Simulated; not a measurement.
Reactions of `CC(F)C=[Se]`.

Computed with an electronic-structure code on PBE0-D4/def2-TZVP structures; ΔE is electronic, products minus reactants. CCSD(T)/CBS is the MP2 limit (def2-TZVPP, def2-QZVPP) plus CCSD(T) − MP2 in def2-TZVPP, frozen cores. This one scheme is used for every species. DFT in def2-TZVPP. Elements past krypton have def2 core potentials. For Ga, Se, Te outer-core shells are correlated without core-valence functions, which leaves a few kJ/mol of doubt a bond. Scalar relativity is left out up to krypton. One conformer a species, not always the lowest.

```csv
reaction,ωB97M-V (kJ/mol),CCSD(T)/CBS(def2) (kJ/mol)
`CC(F)C=[Se]` + H₂O → `OC=[Se]` + `CCF`,4,17
`CC(F)C=[Se]` + `C=C(N)N` → `C=C(N)NC` + `FCC=[Se]`,53,55
`CC(F)C=[Se]` + H₂Te → `CC(F)[TeH]` + `C=[Se]`,34,25
`CC(F)C=[Se]` + `[OH][GaH][OH]` → `C[O][GaH][OH]` + `FCC=[Se]`,78,82
`CC(F)C=[Se]` + H–F → `FC=[Se]` + `CCF`,29,44
```

Largest T1 diagnostic: 0.017, for `OC=[Se]`.

Wall-clock times of runs on species here: PBE0-D4/def2-TZVP vibrational analysis (12 runs), 0.8 s to 2.4 min each. They ran on 2 to 4 threads of various AMD EPYC, Arm Neoverse and Intel Xeon processors (where recorded), plus one NVIDIA H100 GPU for one of the runs. Some shared hosts and GPUs; development build.
